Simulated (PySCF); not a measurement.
The aim was a calculation of H3F3OSi2 (SMILES F[SiH2]O[SiH](F)F), singlet, geometry from GFN2-xTB with CASSCF(8,9)/STO-3G (PySCF).

Input for PySCF:
```python
from pyscf import gto, scf, mcscf
import numpy

mol = gto.M(
    atom='''
Si   -1.805184   -0.527225    0.047760
F    -2.484596    0.591361   -0.877126
O    -0.270456   -0.053037    0.224965
Si    1.234350    0.435076    0.033556
F     1.953526    0.249657    1.438638
F     1.983100   -0.603256   -0.910022
H    -2.418337   -0.436226    1.356029
H    -1.840953   -1.765768   -0.701272
H     1.346340    1.776523   -0.456324
''',
    basis='sto-3g',
    charge=0,
    spin=0,
    verbose=3,
)

mf = scf.RHF(mol)
mf.kernel()
mc = mcscf.CASSCF(mf, 9, 9)
mc.fix_spin_(ss=0.0)
mc.kernel()
occ = numpy.linalg.eigvalsh(mc.fcisolver.make_rdm1(mc.ci, mc.ncas, mc.nelecas))[::-1]
ss = mc.fcisolver.spin_square(mc.ci, mc.ncas, mc.nelecas)[0]
print('natural occupations', occ.round(4), ' <S^2>', round(ss, 4))
```

It wrote (shortened):

```
converged SCF energy = -941.024914721854
Traceback (most recent call last):
  File "input.py", line 26, in <module>
  File "site-packages/pyscf/mcscf/mc1step.py", line 870, in kernel
  File "site-packages/pyscf/mcscf/casci.py", line 875, in check_sanity
  File "site-packages/pyscf/mcscf/casci.py", line 825, in ncore
AssertionError
```

Q: Find the mistake and give the fix.

A: The active electrons leave an odd number for the core. The run stops with an error: `AssertionError`. Mend: 8 active electrons.
```diff
 mf.kernel()
-mc = mcscf.CASSCF(mf, 9, 9)
+mc = mcscf.CASSCF(mf, 9, 8)
 mc.fix_spin_(ss=0.0)
```
The mended run converges to -941.08217 Eh.
